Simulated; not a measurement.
`FBBr` + `OCF` → `FBOCF` + HBr at 400 K and 1 bar (ligand exchange at a B–Br bond).

Calculated with an electronic-structure code (gas phase, PBE0-D4/def2-TZVP geometries, no zero-point term in ΔE). CBS: MP2 limit from def2 TZ/QZ plus the TZ coupled-cluster correction, frozen cores. For Br outer-core shells are correlated without core-valence functions, which leaves a few kJ/mol of doubt a bond. Scalar relativity is left out up to krypton. One conformer a species, not always the lowest.

```tsv
species	CCSD(T)/CBS energy (Eh)	H − E (kJ/mol)	S (J/(mol·K))
`FBBr`	-2698.59010	58.3	288.8
`OCF`	-214.81254	136.0	272.5
`FBOCF`	-339.50375	161.0	335.2
HBr	-2573.91920	27.6	207.2
```

H − E and S are ideal-gas, rigid-rotor, harmonic terms from PBE0-D4/def2-TZVP, for one conformer and one mirror image of each species. 1 Eh = 2625.50 kJ/mol, R = 8.31446 J/(mol·K).

Question: By hand: ΔE, ΔH, ΔS and ΔG.

Answer: ΔE = (-339.50375) + (-2573.91920) − (-2698.59010) − (-214.81254) = -0.02031 Eh = -53.3 kJ/mol. Δ(H − E) = 161.0 + 27.6 − 58.3 − 136.0 = -5.7, so ΔH = -59.0 kJ/mol. ΔS = 335.2 + 207.2 − 288.8 − 272.5 = -18.9 J/(mol·K). ΔG = -59.0 − 400 × (-18.9)/1000 = -51.4 kJ/mol.

Question: By hand: the equilibrium constant, and the temperature at which ΔG would vanish if ΔH and ΔS stayed fixed.

Answer: log₁₀ K = −ΔG/(RT ln 10) = 6.7. ΔG = 0 at ΔH/ΔS = 3122 K, far beyond where these terms or the molecules hold.

ΔH outweighs TΔS. A doubt of 5 kJ/mol in ΔE shifts log₁₀ K by 0.7 here. Other conformers and mirror images would add mixing entropy, several J/(mol·K) or more a flexible species. These are equilibria of isolated gas molecules and say nothing of rates. Largest T1 diagnostic: 0.013 (customary marks: 0.02 for closed shells, 0.045 for open ones).

Wall-clock times of runs on species here (2 to 8 atoms): PBE0-D4/def2-TZVP relaxation (4 runs), 2.5 to 43 s each; PBE0-D4/def2-TZVP vibrational analysis (4 runs), 3.5 s to 2.9 min each. They ran on 2 threads of AMD EPYC 7R13 or Arm Neoverse N1 (where recorded). Some hosts were shared, and the program was a development build.
